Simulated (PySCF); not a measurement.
Run record: excited-state job, `C[c-]12->[Os+]345([SiH3])(<-[C-]#[O+])(<-[C-]#[O+])<-[cH]([cH]->3[cH]->41)[cH]->52` (Os(C5H4Me)(CO)2(SiH3)).

Method: TDDFT CAM-B3LYP/def2-SVPD, vertical, gas phase, core orbitals frozen in the response, def2 core potentials past Kr (PySCF 2.14.0, density-fitted response routines). Geometry: PBE0-D3(BJ)/def2-SVP. A driver script takes a list of jobs; this job's settings line and coordinates (Å) are shown.

Command:
```bash
OMP_NUM_THREADS=2 python probes_run.py task.json out
```

Input:
```
{"job": {"kind": "uv", "xc": "CAM-B3LYP", "basis": "def2-SVPD", "ip": false, "nstates": 10}, "charge": 0, "multiplicity": 1}
Os    -0.249112     0.132687    -0.643474
C      0.610723     0.626781     1.436051
C      1.787145     1.505031     1.706698
C     -0.755501     1.023611     1.406260
C     -1.568959    -0.141535     1.201153
C     -0.700098    -1.264000     1.109706
C      0.642147    -0.798494     1.237937
H      2.680823     1.152396     1.173858
H      2.018809     1.510661     2.783954
H      1.588864     2.539702     1.396017
H     -1.120080     2.041804     1.534906
H     -2.655798    -0.168953     1.151059
H     -1.006932    -2.298685     0.961558
H      1.536363    -1.419817     1.226959
C      1.245902     0.461647    -1.722914
O      2.199928     0.659952    -2.336130
C     -1.333642     1.132123    -1.802893
O     -2.021319     1.763210    -2.476022
Si    -0.684955    -1.770063    -2.085959
H     -2.060188    -2.332932    -1.853939
H      0.269461    -2.897855    -1.803159
H     -0.587612    -1.502320    -3.558636
```

Output:
```
coarse grid: 91896 points
cycle   1  E = -840.2407418709  dE = -1.012e+01  |g| = 1.663e+00  |ddm| = 1.937e+01
cycle   2  E = -837.1897087011  dE =  3.051e+00  |g| = 3.727e+00  |ddm| = 2.704e+01
cycle   3  E = -840.8208508855  dE = -3.631e+00  |g| = 6.748e-01  |ddm| = 2.504e+01
cycle   4  E = -840.8979599003  dE = -7.711e-02  |g| = 2.894e-01  |ddm| = 1.297e+00
cycle   5  E = -840.9114583502  dE = -1.350e-02  |g| = 8.383e-02  |ddm| = 5.217e-01
cycle   6  E = -840.9129594962  dE = -1.501e-03  |g| = 2.501e-02  |ddm| = 3.192e-01
cycle   7  E = -840.9130872757  dE = -1.278e-04  |g| = 8.206e-03  |ddm| = 9.677e-02
cycle   8  E = -840.9131091697  dE = -2.189e-05  |g| = 2.118e-03  |ddm| = 3.426e-02
cycle   9  E = -840.9131113249  dE = -2.155e-06  |g| = 6.759e-04  |ddm| = 1.495e-02
final grid: 193496 points
cycle  10  E = -840.9130783294  dE = -2.570e-07  |g| = 8.098e-04  |ddm| = 2.816e-02
cycle  11  E = -840.9130780554  dE =  2.740e-07  |g| = 1.449e-03  |ddm| = 6.854e-03
cycle  12  E = -840.9130784626  dE = -4.073e-07  |g| = 3.717e-04  |ddm| = 4.263e-03
cycle  13  E = -840.9130784917  dE = -2.903e-08  |g| = 6.781e-05  |ddm| = 8.624e-04
cycle  14  E = -840.9130784930  dE = -1.358e-09  |g| = 3.812e-05  |ddm| = 2.716e-04
cycle  15  E = -840.9130784937  dE = -6.876e-10  |g| = 8.733e-06  |ddm| = 1.941e-04
converged SCF energy = -840.9130784937

Static polarisability (au): isotropic 155.690, principal 142.779 149.237 175.055

Singlet excitations
state   eV       nm        f      main configurations
  1   4.4924    276.0   0.00031   H->L 0.88
  2   4.8797    254.1   0.00044   H-1->L 0.71, H->L+1 0.09
  3   5.1481    240.8   0.05806   H->L+1 0.66
  4   5.2597    235.7   0.00511   H-1->L+1 0.71
  5   5.4736    226.5   0.00097   H->L+2 0.34, H-2->L 0.28, H-3->L 0.10
  6   5.5295    224.2   0.00058   H->L+3 0.25, H->L+5 0.19, H->L+4 0.10
  7   5.6603    219.0   0.00091   H->L+6 0.27, H->L+7 0.24
  8   5.8299    212.7   0.00537   H-2->L+1 0.37, H->L+3 0.26
  9   5.9100    209.8   0.01423   H-2->L 0.39, H->L+2 0.20
 10   5.9855    207.1   0.01252   H-1->L+2 0.26, H-1->L+3 0.15, H-3->L 0.08

Triplet excitations (Tamm-Dancoff, eV): 4.2644 4.4464 4.5707 4.7060
```

The SCF starts on a coarse grid where the log names one; the energy can jump when the final grid takes over, and dE then counts from the start density on the new grid. H and L stand for HOMO and LUMO; the number after each pair is its weight.

Q: Give S1 in cm⁻¹ and kJ/mol.

A: 4.4924 eV × 8065.54 = 36234 cm⁻¹; × 96.485 = 433.5 kJ/mol.

Q: Which computed singlet has the largest oscillator strength, and what do all of them sum to?

A: State 3 at 5.15 eV (241 nm), f = 0.058; the 10 states sum to 0.099.

Main results: HOMO -7.90 eV, LUMO 0.23 eV; lowest singlet 4.49 eV; lowest triplet 4.26 eV (Tamm–Dancoff); mean polarisability 155.7 au.

Atoms past krypton carry effective core potentials; spin–orbit coupling is left out.

On 2 threads of an AMD EPYC 7R43, shared host with 256 logical CPUs at a one-minute load of 165, this took 3.2 min wall, 7.2 min CPU (with the writing of density and orbital grids) and 2.9 GiB of memory at its peak.
Labels such as C1 count atoms from 1, the log's own numbers from 0.
